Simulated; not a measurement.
`C[O][Al]([NH2])[SiH3]` + `[SiH3]N[AsH2]` → `CN([SiH3])[AsH2]` + `[NH2][Al]([OH])[SiH3]`  (substitution at a C–O bond)

Computed with an electronic-structure code on PBE0-D4/def2-TZVP structures; ΔE is electronic, products minus reactants. CBS: MP2 limit from def2 TZ/QZ plus the TZ coupled-cluster correction, frozen cores. DFT in def2-TZVPP. B3LYP here is the variant with VWN-RPA as its local correlation; programs differ in this. For As outer-core shells are correlated without core-valence functions, which leaves a few kJ/mol of doubt a bond. Scalar relativity is left out up to krypton. Each species was taken in one conformer, which may not be the lowest.

```csv
level,ΔE (kcal/mol),difference from CCSD(T)/CBS
PBE-D4,-4.7,0.5
r2SCAN-D4,-3.9,1.3
PBE0-D4,-4.3,0.9
B3LYP-D4,-3.5,1.7
ωB97M-V,-3.9,1.3
r2SCAN,-3.7,1.5
PBE0,-3.7,1.5
B3LYP,-2.2,3.0
HF/def2-TZVPP,-0.1,5.1
SCS-MP2/def2-TZVPP,-4.8,0.4
CCSD/def2-TZVPP,-4.1,1.1
HF/def2-QZVPP,0.0,5.2
SCS-MP2/def2-QZVPP,-5.0,0.2
HF/CBS(def2),0.0,5.2
MP2/CBS(def2),-6.5,-1.3
CCSD/CBS(def2),-4.5,0.7
CCSD(T)/CBS,-5.2,0
```

Largest T1 diagnostic among the species: 0.013.

The D4 term adds −1.3 kcal/mol with B3LYP and −0.6 kcal/mol with PBE0; it sums over pairs of atoms, weighted by their polarisabilities, and B3LYP, whose exchange is more repulsive, gets the larger term. In def2-TZVPP, CCSD(T) changes the Hartree–Fock value by −4.7 kcal/mol (the triples alone add −0.7 kcal/mol) and MP2 changes it by −6.0 kcal/mol.

CCSD(T)/CBS has its own doubt, a few kJ/mol and more with outer-core shells, so smaller differences from it don't rank the levels.

Wall times of runs on species here (9 to 13 atoms): PBE-D4/def2-TZVPP single point (4 runs), 3.1 to 3.8 s each; r2SCAN-D4/def2-TZVPP single point (4 runs), 6.5 to 7 s each; MP2/def2-QZVPP single point (4 runs), 27 to 31 s each; CCSD(T)/def2-TZVPP single point (4 runs), 1.9 to 4.2 min each. They ran on 2 to 4 threads of Arm Neoverse V1 or Arm Neoverse V2. The hosts were shared, so the times are rough. The program was a development build.
